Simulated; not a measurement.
Cost and result up the ladder for NbS(OiPr)3 (C₉H₂₁NbO₃S) (35 atoms). The state is a singlet with charge 0. Geometry: PBE-D4/def2-SVP.

```xyz
35

Nb    0.2413   -0.2189   -0.1615
S    -1.3510    1.1345    0.4898
O     1.3637    0.6789   -1.3886
C     1.6401    1.9290   -2.0268
C     1.9706    2.9843   -0.9732
C     0.4653    2.3230   -2.9193
H     2.5391    1.7505   -2.6609
H     1.0906    3.1592   -0.3200
H     2.2492    3.9447   -1.4520
H     2.8181    2.6532   -0.3404
H     0.2574    1.5296   -3.6646
H    -0.4457    2.4755   -2.3044
H     0.6840    3.2633   -3.4644
O    -0.5236   -1.7361   -0.9887
C    -1.7454   -2.4072   -1.3096
C    -2.5610   -1.5565   -2.2808
C    -2.5031   -2.7418   -0.0263
H    -1.4446   -3.3541   -1.8147
H    -2.8440   -0.5965   -1.8015
H    -3.4871   -2.0853   -2.5839
H    -1.9735   -1.3338   -3.1937
H    -1.8718   -3.3476    0.6540
H    -2.7926   -1.8083    0.4996
H    -3.4231   -3.3181   -0.2513
O     1.2463   -0.7550    1.3462
C     1.3969   -0.6323    2.7633
C     0.1451   -1.1581    3.4623
C     1.7192    0.8165    3.1234
H     2.2650   -1.2782    3.0307
H    -0.7338   -0.5394    3.1859
H     0.2665   -1.1253    4.5638
H    -0.0565   -2.2070    3.1662
H     2.6273    1.1595    2.5886
H     0.8735    1.4768    2.8402
H     1.8975    0.9207    4.2127
```

The program on 2 threads of AMD EPYC 7R13 on a shared host and a share (18 GiB) of an NVIDIA H100 80GB HBM3. Times are rough, and most runs start from the orbitals of an earlier one. r2SCAN0-D4/def2-TZVP serves as the yardstick here, not as an exact answer. Differences are given only for rows in sets of like size (and for xTB, whose basis is part of the method), since another set adds its own error. Binding counts from free atoms at the same level (Nb sextet, S triplet, O triplet, C triplet, H doublet; other spins of the atoms weren't run), without zero-point energy or a counterpoise term.

In the def2 sets Nb takes a core potential, while STO-3G treats all electrons; there is no spin–orbit coupling. Correlated methods freeze 17 core orbitals; core or outer-core shells of Nb are correlated, in sets that lack core-valence functions. The rows differ in basis, and correlated rows in double-zeta sets carry the largest basis error. Single mean-field runs in def2-TZVP are fitted with def2-universal-jkfit.

Correlated methods converge slowly with the basis, most of all in double-zeta sets.

```json
{"level": "HF/STO-3G", "functions": "117", "wall time": "2.4 s"}
{"level": "HF/def2-TZVP", "functions": "575", "wall time": "2.8 s"}
{"level": "PBE-D4/def2-SVP", "functions": "322", "wall time": "3.8 s"}
{"level": "MP2/def2-TZVP", "functions": "575", "wall time": "5 s"}
{"level": "PBE0-D4/def2-TZVP (with forces)", "functions": "575", "wall time": "5.5 s"}
{"level": "BHLYP-D4/def2-TZVP", "functions": "575", "wall time": "5.5 s"}
{"level": "PBE0-D4/def2-SVP", "functions": "322", "wall time": "6 s"}
{"level": "r2SCAN-D4/def2-TZVP", "functions": "575", "wall time": "6.5 s"}
{"level": "PBE-D4/def2-TZVP (with forces)", "functions": "575", "wall time": "7 s"}
{"level": "r2SCAN0-D4/def2-TZVP", "functions": "575", "wall time": "7 s"}
{"level": "CCSD(T)/def2-SVP", "functions": "322", "wall time": "40 s"}
```

Question: Estimate what each level gives for the binding energy per atom (eV).

Answer: 
| level | binding energy per atom (eV) | difference from r2SCAN0-D4/def2-TZVP (eV) | remarks |
| --- | --- | --- | --- |
| HF/STO-3G | 3.81 | – | – |
| HF/def2-TZVP | 3.08 | -1.12 | – |
| PBE-D4/def2-SVP | 4.43 | – | – |
| MP2/def2-TZVP | 4.22 | 0.01 | test for broken spin undecided |
| PBE0-D4/def2-TZVP (with forces) | 4.28 | 0.07 | – |
| BHLYP-D4/def2-TZVP | 4.13 | -0.07 | – |
| PBE0-D4/def2-SVP | 4.33 | – | – |
| r2SCAN-D4/def2-TZVP | 4.28 | 0.08 | – |
| PBE-D4/def2-TZVP (with forces) | 4.37 | 0.17 | – |
| r2SCAN0-D4/def2-TZVP | 4.20 | 0.00 | – |
| CCSD(T)/def2-SVP | 4.12 | – | test for broken spin undecided |
